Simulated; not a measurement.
Gas-phase reaction R1 → P1, each structure at its B3LYP-D3(BJ)/def2-TZVP stationary point, reached from a drawn start; harmonic modes at that level show minima.
R1, BFGeH6O (SMILES B[O][GeH3].F) (charge 0, multiplicity 1):
```tsv
atom	x (Å)	y (Å)	z (Å)
O	0.4047	0.0447	-0.0234
Ge	-1.4126	-0.1720	0.0722
H	-1.6154	-1.4553	0.8795
H	-1.8715	-0.3015	-1.3812
H	-1.9568	1.0784	0.7720
B	1.1264	1.0936	0.4300
H	0.5771	2.0153	0.9623
H	2.3092	1.0581	0.2779
H	1.1105	-1.2758	-0.7762
F	1.3284	-2.0856	-1.2134
```
P1, BFGeH6O (SMILES BF.[OH][GeH3]) (charge 0, multiplicity 1, Z-matrix in Å and degrees):
```
Ge
O 1 1.7872
H 2 0.9636 1 112.14
H 1 1.5311 2 104.99 3 171.11
H 1 1.5402 4 112.36 2 -120.60
H 1 1.5521 4 110.59 5 -121.75
F 3 2.2940 2 135.73 1 -32.12
B 7 1.3327 3 115.65 2 -21.62
H 8 1.1902 7 117.62 3 -59.00
H 8 1.1908 9 124.90 7 176.90
```

P less R. No zero-point or thermal terms; no spin–orbit coupling. One arrangement of each flexible species, with no search for the lowest. No counterpoise correction.

Cores are frozen in the correlated methods. In cc and def2 sets filled d and f shells under p-block atoms count as core.

Programs: an electronic-structure code (Gaussian basis) for Hartree–Fock, density functionals and correlated methods. Each number belongs to the level named beside it.

Total energies in hartree:

| structure | PBE/def2-TZVPPD | r2SCAN/def2-TZVPPD | CCSD(T)/aug-cc-pVTZ |
|---|---|---|---|
| R1 | -2280.119083 | -2280.557364 | -2278.841833 |
| P1 | -2280.107669 | -2280.547853 | -2278.831452 |

Question: Work out the reaction energy at each level in meV (1 hartree = 27211.38625 meV), and say how far PBE/def2-TZVPPD lies from CCSD(T)/aug-cc-pVTZ.

Answer: 
- PBE/def2-TZVPPD: (-2280.107669) − (-2280.119083) = 0.011414 hartree = 310.6 meV
- r2SCAN/def2-TZVPPD: (-2280.547853) − (-2280.557364) = 0.009511 hartree = 258.8 meV
- CCSD(T)/aug-cc-pVTZ: (-2278.831452) − (-2278.841833) = 0.010381 hartree = 282.5 meV
PBE/def2-TZVPPD less CCSD(T)/aug-cc-pVTZ: 28.1 meV. CCSD(T)/aug-cc-pVTZ is the level counted from, the highest shown, and no exact or measured value.

The program is an electronic-structure code.
